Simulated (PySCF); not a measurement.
# Spinor energies of Lr⁶⁷⁺ (lawrencium, charge +67)

Start: [Kr]. Calculated with PySCF 2.14 in an even-tempered Gaussian basis (15 s from 13 bohr⁻², ratio 2.8; 14 p from 17 bohr⁻², ratio 2.8; 9 d from 30 bohr⁻², ratio 2.8; 4 f from 74 bohr⁻², ratio 3): generalised Hartree-Fock with the X2C-1e Hamiltonian and a Gaussian nucleus; spin-orbit coupling (SO) screened by Boettger's factors.

| spinor shell | electrons | ε, screened SO (eV) | weight of nominal j (screened SO) | rms radius, screened SO (bohr) |
| --- | --- | --- | --- | --- |
| 1s1/2 | 2 | -158183.2 | 1.000 | 0.0127 |
| 2s1/2 | 2 | -34552.2 | 1.000 | 0.0516 |
| 2p1/2 | 2 | -33583.5 | 1.000 | 0.0427 |
| 2p3/2 | 4 | -26752.9 | 1.000 | 0.0537 |
| 3s1/2 | 2 | -12091.3 | 1.000 | 0.131 |
| 3p1/2 | 2 | -11663.0 | 1.000 | 0.124 |
| 3p3/2 | 4 | -9965.4 | 1.000 | 0.144 |
| 3d3/2 | 4 | -9339.0 | 1.000 | 0.123 |
| 3d5/2 | 6 | -9016.5 | 1.000 | 0.128 |
| 4s1/2 | 2 | -5732.8 | 1.000 | 0.274 |
| 4p1/2 | 2 | -5546.6 | 1.000 | 0.265 |
| 4p3/2 | 4 | -4976.8 | 1.000 | 0.292 |

```tsv
quantity	screened SO
E (hartree)	-33722.65746
M_J	0
⟨J²⟩	0.000
⟨L²⟩	0.371
⟨S²⟩	0.371
```

Breit and QED terms are absent; they matter most for the inner s and p1/2 levels.

Densities and radii are taken from the X2C orbitals without a picture-change correction, which distorts them close to the nucleus.
